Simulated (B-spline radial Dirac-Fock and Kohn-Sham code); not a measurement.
The computed values come from a radial atomic solver: multi-electron Dirac-Fock with separately optimised hole states, Breit and Lamb-shift corrections added in first order. Correlation and solid-state effects are left out.

Q: An atom or ion in its tabulated ground configuration has these computed binding energies (the last is its least bound level). Which is it?

| level | binding energy (eV) |
| --- | --- |
| K | 113121.0 |
| L2 | 23123.1 |
| M1 | 8425.6 |
| M3 | 7263.2 |
| M5 | 6578.4 |
| N1 | 4087.9 |
| N2,3 | 3762.2 |

A: Th⁵⁸⁺: Z = 90 with 32 electrons, [Ar] 3d10 4s2 4p2. The hydrogen-like estimate √(E/Ry) = 91.2 for the K level lies 1.2 above Z (screening lowers it, relativity raises it); the outermost level, at 3762.2 eV, fixes the charge.
